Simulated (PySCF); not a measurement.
CH₅BO₂. Atoms are numbered in the order given.

```xyz
9

B     -0.4832    -0.0654     0.8327
H     -1.2932    -0.4425     1.6505
O      0.4258     0.9099     1.1075
H      0.3408     1.2457     2.0031
O     -0.5115    -0.6536    -0.3805
C      0.3729    -0.3081    -1.4178
H      0.9530    -1.1966    -1.7127
H     -0.2061     0.0274    -2.2924
H      1.0689     0.4910    -1.1216
```
Charge 0, spin multiplicity 1.

Geometry: PBE0-D3(BJ)/def2-SVP. One conformer was computed; it need not be the lowest.

All values below come from PBE0/def2-TZVPD (PySCF).

ESP charges are fitted to the potential on shells at 1.4 to 2.0 van der Waals radii. Atomic charges (e):

```csv
atom,meta-Löwdin,IAO,ESP fit
B1,0.34,0.38,0.53
H2,-0.02,?,-0.16
O3,-0.53,-0.57,-0.59
H4,0.36,?,0.39
O5,-0.36,?,-0.32
C6,-0.13,-0.21,-0.20
H7,0.12,0.15,0.12
H8,0.12,0.15,0.12
H9,0.11,0.14,0.12
```

Q: Fill in the missing entries. (Estimate from the structure and the level; the computed values follow.)

A: 
- H2, IAO: -0.03
- H4, IAO: 0.39
- O5, IAO: -0.40
